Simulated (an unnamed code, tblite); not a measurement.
Removing an electron: Al(py)Cl3 (C5H5AlCl3N). The state is a singlet with charge 0. Geometry: PBE-D4/def2-SVP. The unnamed code, gas phase; energy differences of separate SCF runs; the oxidised species was run as a doublet alone.

```xyz
15

Al    1.305   -1.609   -1.485
N     0.299   -0.362   -0.266
C     0.854    0.811    0.119
C     0.146    1.739    0.886
C    -1.170    1.440    1.268
C    -1.733    0.217    0.874
C    -0.966   -0.663    0.108
H     1.895    0.970   -0.203
H     0.629    2.681    1.180
H    -1.751    2.153    1.872
H    -2.757   -0.062    1.158
H    -1.336   -1.647   -0.219
Cl    3.340   -1.184   -0.981
Cl    0.699   -0.966   -3.425
Cl    0.546   -3.517   -0.887
```

The xTB rows come from tblite. HOMO above LUMO, or a gap near zero within one spin, warns that the state may not be the lowest or that an electron is smeared out.

```csv
level,−HOMO (eV),vertical IE (eV),−LUMO (eV),HOMO–LUMO gap (eV)
GFN1-xTB,12.46,14.62,9.20,3.26
GFN2-xTB,11.02,13.55,8.82,2.20
PBE0-D4/def2-TZVP,8.25,10.09,2.65,5.60
```

Estimate the rows for PBE-D4/def2-TZVP, r2SCAN0-D4/def2-TZVP.


| level | −HOMO (eV) | vertical IE (eV) | −LUMO (eV) | HOMO–LUMO gap (eV) | remarks |
| --- | --- | --- | --- | --- | --- |
| PBE-D4/def2-TZVP | 6.85 | 9.48 | 3.52 | 3.33 | gap within one spin near zero (+1 doublet) |
| r2SCAN0-D4/def2-TZVP | 8.50 | 10.25 | 2.60 | 5.90 | – |

  Raw xTB energy differences between charge states are shifted by several eV; the methods need an empirical correction for them.

Timing (inputs of 15 atoms), wall time on AMD EPYC 7R13: r2SCAN0-D4/def2-TZVP single point in the unnamed code (2 runs), 5.5 to 16 s each on one NVIDIA H100 GPU, with 2 threads. The hosts and some GPUs were shared, so the times are rough. The unnamed code was a development build.
